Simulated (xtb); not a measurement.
Cl3Ge, charge +1, singlet, from a rough starting geometry (a state made from the parent by changing its charge).

The xtb input:
```
$ xtb mol.xyz --gfn 2 --chrg 1 --opt vtight --json

# file mol.xyz
4

Cl    -1.51363066    -1.43303319     0.07636635
Ge    -0.01805958     0.00044619     0.01693835
Cl    -0.44999705     2.02440119    -0.03289996
Cl     1.94484793    -0.60418687     0.01927721
```

Task: Estimate the total energy at the end of the optimisation that GFN2-xTB (xtb) returns for this input.

Result: -15.2515 Eh

Task: What is the computed HOMO-LUMO gap (GFN2-xTB)?

Result: 3.92 eV
